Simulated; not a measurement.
Program: an electronic-structure code.

The input (input.yaml):

```yaml
crystal:
  periodic: [false, false, false]
  atoms:
    - { symbol: O, position_ang: [-0.978649, 0.986115, -0.142408] }
    - { symbol: Se, position_ang: [-0.759315, -0.868779, 0.556594] }
    - { symbol: B, position_ang: [1.17311, -0.890683, 0.051696] }
    - { symbol: F, position_ang: [1.827615, -1.98643, 0.324427] }
    - { symbol: H, position_ang: [-1.636034, 1.034176, -0.879826] }
    - { symbol: H, position_ang: [-1.25208, 1.623382, 0.562839] }
    - { symbol: H, position_ang: [1.625364, 0.102221, -0.473332] }
total_charge: 1
basis:
  gaussian: { orbitals: def2-SVP }
hamiltonian:
  xc: pbe
neb:
  order_check: false
  images: 9
  f_tol: 0.5
  max_iterations: 8
  final_atoms:
    - { symbol: O, position: [-1.32540702, 0.85156394, 0.00784069] }
    - { symbol: Se, position: [-0.83831914, -0.96902423, 0.61672807] }
    - { symbol: B, position: [1.06501424, -0.82226458, 0.05443643] }
    - { symbol: F, position: [1.82120157, -1.86479952, 0.2696002] }
    - { symbol: H, position: [-1.28725588, 0.9951941, -0.9689712] }
    - { symbol: H, position: [-0.87234791, 1.5943977, 0.47597625] }
    - { symbol: H, position: [1.43712513, 0.2149346, -0.45562044] }
  initial_path: idpp
```

Run as:

```bash
$ dft run input.yaml --threads 1 --pin off --max-ram 2048MiB --backend cpu --events-out ev --progress --plain --runs-dir out
```

Problem. What does the program answer?

Solution. The input was rejected before any iteration.

```
Error: 7 input errors — fix all and re-run
  1. invalid value for `neb.final_atoms`: atom 0 takes position alone, and under basis.gaussian position_ang alone
  2. invalid value for `neb.final_atoms`: atom 1 takes position alone, and under basis.gaussian position_ang alone
  3. invalid value for `neb.final_atoms`: atom 2 takes position alone, and under basis.gaussian position_ang alone
  4. invalid value for `neb.final_atoms`: atom 3 takes position alone, and under basis.gaussian position_ang alone
  5. invalid value for `neb.final_atoms`: atom 4 takes position alone, and under basis.gaussian position_ang alone
  6. invalid value for `neb.final_atoms`: atom 5 takes position alone, and under basis.gaussian position_ang alone
  7. invalid value for `neb.final_atoms`: atom 6 takes position alone, and under basis.gaussian position_ang alone
```

The PBE/def2-SVP path search behind this (7 atoms in its input) lasted 0.02 s of wall time on one thread of Arm Neoverse V2. The host was shared with other jobs. The program was a development build.
